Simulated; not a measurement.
Results of a calculation; reference values are marked as such.
All-electron atom: Fm41+ in [Kr] 4d10 4f13.

Code: a radial shooting solver on a logarithmic mesh with Libxc functionals. Model: non-relativistic Kohn-Sham, TPSS, spin-polarised, spherical densities, point nucleus; open shells are filled with parallel spins first (spin-orbit coupling, left out, can overturn this in heavy ions); meta-GGA in the generalised Kohn-Sham scheme; relativity is left out, which matters for an element this heavy.

Energy parts (hartree):
part                       energy
total                 -30404.5928
kinetic                30400.7948
electron-nucleus      -68772.1722
Hartree                 8406.8068
exchange-correlation    -440.0221

Orbitals (lengths in bohr, moments of r in powers of bohr; r(90%) holds 90 % of the orbital's charge):
\begin{tabular}{lrrrrr}
orbital & occ. & eigenvalue (hartree) & r(90%) & <1/r> & <r^4> \\ \hline
1s up & 1 & -4446.477 & 0.0268 & 99.46 & 2.339e-07 \\
1s down & 1 & -4446.477 & 0.0268 & 99.46 & 2.339e-07 \\
2s up & 1 & -828.3540 & 0.0964 & 23.68 & 0.00003603 \\
2s down & 1 & -828.3512 & 0.0964 & 23.68 & 0.00003603 \\
2p up & 3 & -805.3043 & 0.0855 & 23.72 & 0.00002223 \\
2p down & 3 & -805.3026 & 0.0855 & 23.72 & 0.00002223 \\
3s up & 1 & -252.9392 & 0.226 & 9.425 & 0.001115 \\
3s down & 1 & -252.8690 & 0.226 & 9.427 & 0.001114 \\
3p up & 3 & -241.5269 & 0.218 & 9.391 & 0.0009577 \\
3p down & 3 & -241.4638 & 0.218 & 9.393 & 0.0009571 \\
3d up & 5 & -220.3442 & 0.195 & 9.349 & 0.0005981 \\
3d down & 5 & -220.2992 & 0.195 & 9.351 & 0.0005976 \\
4s up & 1 & -102.4511 & 0.454 & 4.434 & 0.01856 \\
4s down & 1 & -102.3861 & 0.454 & 4.433 & 0.01858 \\
4p up & 3 & -96.98882 & 0.454 & 4.369 & 0.01847 \\
4p down & 3 & -96.92219 & 0.454 & 4.368 & 0.01849 \\
4d up & 5 & -86.85053 & 0.451 & 4.247 & 0.01762 \\
4d down & 5 & -86.77835 & 0.452 & 4.245 & 0.01765 \\
4f up & 7 & -72.88877 & 0.431 & 4.067 & 0.01424 \\
4f down & 6 & -72.80100 & 0.432 & 4.065 & 0.01428 \\
\end{tabular}

The highest occupied level is 4f down at -1981.0 eV. The electron density at the nucleus is 7.229e+05 e/bohr^3. Spin moment in Bohr magnetons: 1. Virial ratio -V/T = 2.00012. For comparison, the ionisation energy in NIST's Atomic Spectra Database is 1850 eV (theoretical). In exact Kohn-Sham theory the highest level is minus the ionisation energy, but local and semilocal functionals leave it too shallow, through self-interaction and a potential that decays too fast; potentials with the right tail come closer. The density falls to 0.001 e/bohr^3 at r = 0.95 bohr.

Cost: the run behind this needed 0.18 s of wall time on one thread (processor not recorded).
